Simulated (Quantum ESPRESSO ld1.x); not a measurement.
The run below uses ld1.x (Quantum ESPRESSO 7.5).

```
 &input
    atom='Cm',
    iswitch=1,
    rel=1,
    dft='BLYP',
    config='[Rn] 5f7',
    verbosity='high',
    prefix='ld1',
    max_out_wfc=37,
    file_charge='ld1.rho',
 /
```

Command: `OMP_NUM_THREADS=1 ld1.x < ld1.in > ld1.out`

It prints (banner and zero overlaps left out):

```
     Program LD1 v.7.5 starts

     --------------------------- All-electron run ----------------------------

     scalar relativistic calculation

     atomic number is 96.00
     dft =BLYP   lsd =0 sic =0 latt =0  beta=0.20 tr2=1.0E-14
     Exchange-correlation= BLYP
                           (   1   3   1   3   0   0   0)
     mesh =2147 r(mesh) =  99.84828 a.u. xmin = -8.00 dx = 0.00800
     1 Ry =  13.60569312 eV, c = 137.03599908

     n l     nl                  e(Ry)          e(Ha)          e(eV)
     1 0     1S 1( 2.00)   -9482.823405205   -4741.411702602-129020.3851908
     2 0     2S 1( 2.00)   -1804.119530625    -902.059765312 -24546.2966909
     2 1     2P 1( 6.00)   -1473.712719725    -736.856359863 -20050.8830160
     3 0     3S 1( 2.00)    -463.216655425    -231.608327712  -6302.3836632
     3 1     3P 1( 6.00)    -372.521831984    -186.260915992  -5068.4177276
     4 0     4S 1( 2.00)    -122.446366702     -61.223183351  -1665.9676894
     4 1     4P 1( 6.00)     -92.904472433     -46.452236217  -1264.0297417
     3 2     3D 1(10.00)    -299.449794162    -149.724897081  -4074.2220051
     5 0     5S 1( 2.00)     -29.266886900     -14.633443450   -398.1962818
     5 1     5P 1( 6.00)     -19.937329926      -9.968664963   -271.2611927
     4 2     4D 1(10.00)     -65.119356483     -32.559678242   -885.9939807
     6 0     6S 1( 2.00)      -5.874536896      -2.937268448    -79.9271462
     5 2     5D 1(10.00)     -10.643562867      -5.321781433   -144.8130501
     4 3     4F 1(14.00)     -36.315433667     -18.157716833   -494.0966461
     6 1     6P 1( 6.00)      -3.635926651      -1.817963325    -49.4693022
     5 3     5F 1( 7.00)      -2.241051173      -1.120525586    -30.4910545

     final scf error:  6.4E-15 reached in  35 iterations

     Etot =  -62451.160566 Ry,  -31225.580283 Ha, -849691.325838 eV

     Ekin =   75034.580063 Ry,   37517.290032 Ha, 1020897.469952 eV
     Encl = -159360.660477 Ry,  -79680.330238 Ha,-2168212.242325 eV
     Eh   =   22896.260999 Ry,   11448.130499 Ha,  311519.500811 eV
     Exc  =   -1021.341151 Ry,    -510.670576 Ha,  -13896.054276 eV
```

Run on one thread of a shared host, so times are rough (Intel(R) Xeon(R) Processor @ 2.60GHz): 0.83 s of CPU time, 0.87 s wall, 35 iterations on 2147 mesh points.
